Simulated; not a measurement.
Values are calculated unless marked as measured or tabulated.
Db+, configuration [Rn] 5f14 6d2 7p2 (not the ground configuration).

Level of theory: non-relativistic Kohn-Sham, PBE, spin-polarised, spherical densities, point nucleus; open shells are filled with parallel spins first (spin-orbit coupling, left out, can overturn this in heavy ions); relativity is left out, which matters for an element this heavy (a radial shooting solver on a logarithmic mesh with Libxc functionals).

Energy parts (Ry):
part                        energy
total                  -70260.0267
kinetic                 70247.7498
electron-nucleus      -166620.6390
Hartree                 27195.0995
exchange-correlation    -1082.2370

Orbitals (lengths in bohr, moments of r in powers of bohr; r(max) is where P^2 peaks; r(90%) holds 90 % of the orbital's charge):
orbital  occ.  eigenvalue (Ry)       <r^4>  r(90%)      <r^2>    r(max)
1s up       1        -9716.395   1.923e-07  0.0256  0.0002765  0.009558
1s down     1        -9716.394   1.923e-07  0.0256  0.0002765  0.009558
2s up       1        -1731.507  0.00002944  0.0917   0.004203   0.05153
2s down     1        -1731.503  0.00002944  0.0917   0.004203   0.05153
2p up       3        -1682.744  0.00001811  0.0812   0.003075   0.03981
2p down     3        -1682.740  0.00001811  0.0812   0.003075   0.03981
3s up       1        -456.1143   0.0009084   0.215    0.02482    0.1381
3s down     1        -456.1128   0.0009084   0.215    0.02482    0.1381
3p up       3        -431.5400   0.0007773   0.207    0.02249    0.1290
3p down     3        -431.5386   0.0007773   0.207    0.02249    0.1290
3d up       5        -385.6095   0.0004822   0.185    0.01681    0.1000
3d down     5        -385.6069   0.0004822   0.185    0.01681    0.1000
4s up       1        -123.7257     0.01593   0.437     0.1065    0.2961
4s down     1        -123.7229     0.01593   0.437     0.1065    0.2961
4p up       3        -111.8422     0.01593   0.438     0.1054    0.2918
4p down     3        -111.8391     0.01593   0.438     0.1054    0.2918
4d up       5        -89.54143     0.01544   0.436     0.1013    0.2778
4d down     5        -89.53776     0.01544   0.436     0.1013    0.2778
4f up       7        -58.22131     0.01319   0.421    0.08842    0.2298
4f down     7        -58.21793     0.01319   0.421    0.08842    0.2298
5s up       1        -28.51307      0.2454   0.862     0.4202    0.5883
5s down     1        -28.50663      0.2454   0.862     0.4202    0.5883
5p up       3        -23.51534      0.2835   0.895     0.4479    0.6000
5p down     3        -23.50899      0.2833   0.895     0.4478    0.6000
5d up       5        -14.54393      0.4061   0.982     0.5234    0.6267
5d down     5        -14.53678      0.4051   0.981     0.5230    0.6267
5f up       7         -3.55407       1.302    1.30     0.8476    0.6976
5f down     7         -3.53585       1.266    1.30     0.8392    0.6974
6s up       1         -4.71511       6.150    1.93      2.072     1.244
6s down     1         -4.63953       6.018    1.92      2.051     1.239
6p up       3         -3.26369       9.688    2.17      2.558     1.346
6p down     3         -3.17341       9.437    2.15      2.526     1.339
6d up       2         -1.16351       43.67    3.18      5.087     1.709
6d down     0         -1.04276       40.26    3.12      4.929     1.693
7p up       2         -0.61357       487.6    5.79      18.28     3.631

The highest occupied level is 7p up at -8.348 eV. The configuration is held as typed, so some empty levels lie below it. Virial ratio -V/T = 2.00017.

Time and hardware: the calculation behind this needed 0.28 s of wall time on one thread (processor not recorded).
